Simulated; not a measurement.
Species: sum formula AlNH2Cl2, net charge 0, singlet state. SMILES: [Al]([NH2])([Cl])[Cl]

Atoms: N1, Al2, Cl3, Cl4, H5, H6. Bonds: N1-Al2, N1-H5, N1-H6, Al2-Cl3, Al2-Cl4.

Optimised bond lengths (Å) and angles (degrees) at several levels: SVWN5/def2-TZVP with the program; r2SCAN/def2-TZVP with the program; wB97X-V/def2-TZVP with the program.

```csv
coordinate,SVWN5/def2-TZVP,r2SCAN/def2-TZVP,wB97X-V/def2-TZVP
N1-Al2,1.742,1.749,(withheld)
N1-H5,1.017,1.008,1.008
Al2-Cl3,2.074,2.084,(withheld)
Al2-N1-H5,124.1,124.6,(withheld)
H5-N1-H6,111.7,110.9,(withheld)
N1-Al2-Cl3,120.0,119.9,(withheld)
Cl3-Al2-Cl4,120.0,120.2,(withheld)
```

**Question.** Fill in the missing entries.

**Answer.** 
- N1-Al2, wB97X-V/def2-TZVP: 1.750
- Al2-Cl3, wB97X-V/def2-TZVP: 2.082
- Al2-N1-H5, wB97X-V/def2-TZVP: 124.5
- H5-N1-H6, wB97X-V/def2-TZVP: 111.1
- N1-Al2-Cl3, wB97X-V/def2-TZVP: 120.1
- Cl3-Al2-Cl4, wB97X-V/def2-TZVP: 119.8
